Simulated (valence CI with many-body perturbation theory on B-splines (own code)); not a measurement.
**Missing levels of Bh⁷³⁺**

Computed by relativistic CI+MBPT: six valence electrons over a frozen Dirac-Fock core [Ar] 3d10, radial functions for each j: 9 s, 9 p, 8 d, 6 f, 3 g, 1 h, with the one-electron correlation potential Σ1, the two-electron term Σ2, the three-electron term Σ3, Breit, model QED; selected CI, second order for the rest, scaled by the run's own slope (own B-spline code, finite nucleus).

No measured spectrum was set against this ion. As an estimate, large intervals hold to a few tenths of a per cent, small ones and those within an open d or f shell to about a per cent. Among the levels kept, up to 720 cm⁻¹ of a level comes from second order outside the variational space, and about a tenth of that is noise between levels of different J, which matters for small intervals.

| Level | E (eV) |
| --- | --- |
| (4s^2 4p1/2^2 4p3/2^2) J=2 | 0.00 |
| (4s^2 4p1/2^2 4p3/2^2) J=0 | 15.04 |
| (4s^2 4p1/2^2 4p3/2 4d3/2) J=2 | ? |
| (4s^2 4p1/2^2 4p3/2 4d3/2) J=0 | 283.61 |
| (4s^2 4p1/2^2 4p3/2 4d3/2) J=1 | ? |
| (4s^2 4p1/2^2 4p3/2 4d3/2) J=3 | 285.52 |
| (4s^2 4p1/2^2 4p3/2 4d5/2) J=4 | 415.05 |
| (4s^2 4p1/2^2 4p3/2 4d5/2) J=2 | ? |
| (4s^2 4p1/2^2 4p3/2 4d5/2) J=3 | 439.81 |
| (4s^2 4p1/2^2 4p3/2 4d5/2) J=1 | ? |
| (4s^2 4p1/2^2 4d3/2^2) J=2 | 562.38 |
| (4s^2 4p1/2^2 4d3/2^2) J=0 | 578.53 |
| (4s^2 4p1/2^2 4d3/2 4d5/2) J=3 | 704.31 |
| (4s^2 4p1/2^2 4d3/2 4d5/2) J=4 | 707.32 |
| (4s^2 4p1/2^2 4d3/2 4d5/2) J=2 | ? |
| (4s^2 4p1/2 4p3/2^3) J=1 | 714.72 |
| (4s^2 4p1/2^2 4d3/2 4d5/2) J=1 | 716.48 |
| (4s^2 4p1/2 4p3/2^3) J=2 | 719.62 |
| (4s^2 4p1/2^2 4p3/2 4f5/2) J=3 | 731.74 |
| (4s^2 4p1/2^2 4p3/2 4f5/2) J=2 | ? |

Levels are named by their leading jj configuration (3d3/2^4 stands for four electrons in 3d with j = 3/2), which in mixed levels can hold well under half, so a name can repeat and another be missing.

Task: The levels stand in rising order. What does the calculation give for the missing energies?

Result: (4s^2 4p1/2^2 4p3/2 4d3/2) J=2 278.39; (4s^2 4p1/2^2 4p3/2 4d3/2) J=1 285.23; (4s^2 4p1/2^2 4p3/2 4d5/2) J=2 423.43; (4s^2 4p1/2^2 4p3/2 4d5/2) J=1 446.70; (4s^2 4p1/2^2 4d3/2 4d5/2) J=2 711.16; (4s^2 4p1/2^2 4p3/2 4f5/2) J=2 739.72.

Cost: the run behind this took 13 min of wall time on one thread of Intel Xeon at 2.3 GHz. The host was shared, so the time is rough.
